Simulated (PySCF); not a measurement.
GaFClBr, SMILES [F][Ga]([Cl])[Br]. Heavy atoms are numbered as in [Ga:1]([F:2])([Cl:3])[Br:4].

Geometry optimised at B3LYP-D3(BJ)/def2-SVP.

These are PBE/def2-TZVPD (PySCF) values and carry that method's errors.

Mulliken values depend strongly on the basis, most of all with diffuse functions as here. ESP charges are fitted to the potential on shells at 1.4 to 2.0 van der Waals radii. Atomic charges (e), one atom of each kind:

| atom | Mulliken | ESP fit | meta-Löwdin | IAO |
|---|---|---|---|---|
| Ga1 | 0.65 | 0.61 | 0.86 | [?] |
| F2 | -0.25 | -0.30 | -0.46 | [?] |
| Cl3 | -0.18 | -0.18 | -0.23 | [?] |
| Br4 | -0.22 | -0.13 | -0.17 | [?] |

**Question.** Complete the blanks. (The exact figures need the calculation; the answer reports its results.)

**Answer.** 
- Ga1, IAO: 0.90
- F2, IAO: -0.48
- Cl3, IAO: -0.25
- Br4, IAO: -0.17
